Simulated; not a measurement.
Mo(CH)Cl3 (CHCl3Mo), relaxed as a singlet with RKS PBE0-D4/def2-SVP, starting from the GFN2-xTB geometry. Force threshold 0.02 eV/Å.

In the def2 sets Mo takes a core potential; there is no spin–orbit coupling. The restricted singlet is unstable towards broken spin symmetry in Hartree–Fock (as tested in another run); at PBE0-D4/def2-SVP this wasn't settled.

Start:

Cartesian coordinates in Å:
```
Mo -0.088 0.431 0.116
C 0.262 -1.296 -0.347
H 0.468 -2.313 -0.617
Cl -2.235 0.583 0.533
Cl 0.486 1.698 -1.581
Cl 1.106 0.896 1.897
```

```
step  energy (eV)  largest force component (eV/Å)  SCF passes
   1  -40453.1347                           5.270          31
   2  -40453.5737                           0.844          35
   3  -40453.5853                           0.108          35
   4  -40453.5868                           0.107          36
   5  -40453.5869                           0.013          30
```

Force components are those of the run's own axes.

End:

```xyz
6

Mo   -0.093    0.458    0.122
C     0.233   -1.152   -0.308
H     0.444   -2.190   -0.585
Cl   -2.315    0.462    0.519
Cl    0.540    1.633   -1.699
Cl    1.190    0.790    1.950
```

By distances, no bond broke or formed. The bond that changes most is Mo1–C2, from 1.82 to 1.70 Å (atoms count from 1).

No frequencies were taken in this run, so the end may be a saddle point.

Hardware: 4 threads of Arm Neoverse V2 on a shared host. Wall time 10 s.
